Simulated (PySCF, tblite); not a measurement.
Species: C2H11NSeSi4.
Cartesian coordinates in Å at the GFN2-xTB level; atoms count from 1:
```xyz
19
C2H11NSeSi4 angstrom
C      3.183    0.298    0.405
C      2.117   -0.438    0.674
Si     0.406    0.257    1.029
Se     0.387    2.501    0.571
Si    -1.416    2.465   -0.846
Si    -1.873    0.215   -1.068
N     -0.796   -0.567    0.065
Si    -0.816   -2.310    0.172
H      3.119    1.376    0.372
H      4.155   -0.127    0.209
H      2.205   -1.517    0.702
H      0.027    0.122    2.440
H     -0.976    3.179   -2.045
H     -2.435    3.302   -0.209
H     -1.592   -0.334   -2.402
H     -3.241   -0.157   -0.689
H     -2.200   -2.733   -0.009
H     -0.313   -2.663    1.496
H      0.047   -2.861   -0.874
```

Jobs on this species (19 atoms, 120 electrons) with PySCF (density fitting) and tblite. Hardware of each: one thread, Arm Neoverse N1 (aarch64), no GPU, shared host. Other jobs ran on the host; a repeat could differ by tens of per cent or more.

| level and settings | work | basis functions | SCF cycles | wall time |
| --- | --- | --- | --- | --- |
| GFN2-xTB | Hessian by finite differences | – | – | – |
| PBE0/pcSseg-1 | shieldings, ring-centre shieldings, charges and field gradients, density and orbital grids written | 243 | 12 | 2.4 min |
| GFN2-xTB | L-BFGS relaxation | – | – | – |

Q: Fill in the missing figures.

A: 
